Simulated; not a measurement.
`[CH3][Ga]([F])[SH]` + H₂S → `[F][Ga]([SH])[SH]` + CH₄ at 400 K and 1 bar (ligand exchange at a Ga–C bond).

Isolated molecules relaxed with PBE0-D4/def2-TZVP; ΔE leaves out vibrations. CBS: MP2 limit from def2 TZ/QZ plus the TZ coupled-cluster correction, frozen cores. This one scheme is used for every species. For Ga outer-core shells are correlated without core-valence functions, which leaves a few kJ/mol of doubt a bond. Scalar relativity is left out up to krypton. Each species was taken in one conformer, which may not be the lowest.

```json
{"species": "`[CH3][Ga]([F])[SH]`", "CCSD(T)/CBS energy (Eh)": "-2462.06172", "H − E (kJ/mol)": "156.2", "S (J/(mol·K))": "390.9"}
{"species": "H₂S", "CCSD(T)/CBS energy (Eh)": "-398.97279", "H − E (kJ/mol)": "53.4", "S (J/(mol·K))": "215.9"}
{"species": "`[F][Ga]([SH])[SH]`", "CCSD(T)/CBS energy (Eh)": "-2820.60659", "H − E (kJ/mol)": "85.6", "S (J/(mol·K))": "379.1"}
{"species": "CH₄", "CCSD(T)/CBS energy (Eh)": "-40.46206", "H − E (kJ/mol)": "131.3", "S (J/(mol·K))": "197.2"}
```

H − E and S are ideal-gas, rigid-rotor, harmonic terms from PBE0-D4/def2-TZVP, for one conformer and one mirror image of each species. 1 Eh = 2625.50 kJ/mol, R = 8.31446 J/(mol·K).

Question: By hand: ΔE, ΔH, ΔS and ΔG.

Answer: ΔE = (-2820.60659) + (-40.46206) − (-2462.06172) − (-398.97279) = -0.03414 Eh = -89.6 kJ/mol. Δ(H − E) = 85.6 + 131.3 − 156.2 − 53.4 = 7.3, so ΔH = -82.3 kJ/mol. ΔS = 379.1 + 197.2 − 390.9 − 215.9 = -30.5 J/(mol·K). ΔG = -82.3 − 400 × (-30.5)/1000 = -70.1 kJ/mol.

Question: By hand: the equilibrium constant, and the temperature at which ΔG would vanish if ΔH and ΔS stayed fixed.

Answer: log₁₀ K = −ΔG/(RT ln 10) = 9.2. ΔG = 0 at ΔH/ΔS = 2698 K, far beyond where these terms or the molecules hold.

ΔH outweighs TΔS. A doubt of 5 kJ/mol in ΔE shifts log₁₀ K by 0.7 here. Other conformers and mirror images would add mixing entropy, several J/(mol·K) or more a flexible species. Modes under 60 cm⁻¹, often nearly free rotors, make the harmonic entropy too high. These are equilibria of isolated gas molecules and say nothing of rates. Largest T1 diagnostic: 0.013 (customary marks: 0.02 for closed shells, 0.045 for open ones).

Wall-clock times of runs on species here (3 to 8 atoms): PBE0-D4/def2-TZVP relaxation (4 runs), 0.6 to 90 s each; PBE0-D4/def2-TZVP vibrational analysis (4 runs), 1.7 to 93 s each. They ran on 2 to 4 threads of Arm Neoverse V1 or Arm Neoverse V2 (where recorded). Some hosts were shared, and the program was a development build.
